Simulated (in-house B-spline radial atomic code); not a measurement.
Orbital energies and mean radii along the 28-electron series, configuration [Ar] 3d10. The effective charge is n√(-2ε), a non-relativistic measure. Computed with a B-spline radial code for spherical atoms: non-relativistic Hartree-Fock, average of the configuration, point nuclei.

This level leaves out relativity, spin-orbit splitting included, which matters for heavy ions.

```csv
ion,Z,energy of 3p (Eh),mean radius of 3p (bohr),energy of 2s (Eh),mean radius of 2s (bohr),effective charge of 3p
Cm68+,96,-323.86,0.15004,-875.69,0.065574,76.35
Bk69+,97,?,?,?,?,?
Cf70+,98,-341.12,0.14651,-917.93,0.064176,78.359
Es71+,99,?,?,?,?,?
Fm72+,100,-358.82,0.14315,-961.17,0.062836,80.367
Md73+,101,-367.84,0.14153,-983.16,0.062186,81.371
No74+,102,-376.97,0.13995,-1005.4,0.06155,82.374
Lr75+,103,-386.22,0.13839,-1027.9,0.060927,83.378
Rf76+,104,-395.57,0.13688,-1050.64,0.060316,84.382
Db77+,105,?,?,?,?,?
Sg78+,106,-414.61,0.13394,-1096.88,0.05913,86.389
Bh79+,107,-424.3,0.13252,-1120.37,0.058554,87.392
```

Q: Fill in the row of Bk69+.

A: energy of 3p (Eh): -332.43; mean radius of 3p (bohr): 0.14825; energy of 2s (Eh): -896.69; mean radius of 2s (bohr): 0.064868; effective charge of 3p: 77.355.

Q: Fill in the row of Es71+.

A: energy of 3p (Eh): -349.91; mean radius of 3p (bohr): 0.14481; energy of 2s (Eh): -939.42; mean radius of 2s (bohr): 0.063499; effective charge of 3p: 79.363.

Q: Fill in the row of Db77+.

A: energy of 3p (Eh): -405.04; mean radius of 3p (bohr): 0.13539; energy of 2s (Eh): -1073.63; mean radius of 2s (bohr): 0.059717; effective charge of 3p: 85.385.

Q: How does the screening of 3p change?

A: Z less the effective charge goes from 19.65 at Z = 96 to 19.61 at Z = 107.

Run times: 12 timed runs behind this took 0.03 to 0.05 s of wall time each (median 0.05 s), on one thread (processor not recorded).
